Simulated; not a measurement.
Trend from V4+ to Db4+: ionisation energy by Delta-SCF between NIST ground configurations, and size. All-electron calculation, Dirac Kohn-Sham, LDA (Slater exchange, Perdew-Wang correlation), spin-unpolarised, spherical densities, point nucleus; open shells fill j = l - 1/2 first. Program: a radial shooting solver on a logarithmic mesh with Libxc functionals.

| species | configuration | configuration of the ion | IE (eV) | NIST (eV) | kind | outermost | <r> outermost (bohr) | r at 0.001 e/bohr^3 (bohr) |
|---|---|---|---|---|---|---|---|---|
| V4+ | [Ar] 3d1 | [Ar] | 65.567 | 65.282 | exp. | 3d3/2 | 1.08 | 2.54 |
| Nb4+ | [Kr] 4d1 | [Kr] | 50.616 | 50.573 | exp. | 4d3/2 | 1.60 | 2.99 |
| Ta4+ | [Xe] 4f14 5d1 | [Xe] 4f14 | 48.404 | 48.27 | semi-emp. | 5d3/2 | 1.71 | 3.05 |
| Db4+ | [Rn] 5f14 6d1 | [Rn] 5f14 | 45.220 | 43 | theory | 6d3/2 | 1.90 | 3.24 |

Reference values: NIST Atomic Spectra Database (exp. = measured, semi-emp. = semi-empirical, theory = theoretical value adopted there). Spin polarisation and multiplet splitting are left out, so open shells lie too high by an amount that depends on their filling.

Beside tabulated values, note that spin-unpolarised runs miss the spin-polarisation part of the exchange energy of open shells.

Run times: 8 timed runs behind this took 0.05 to 0.2 s of wall time each (median 0.12 s), on one thread (processor not recorded).
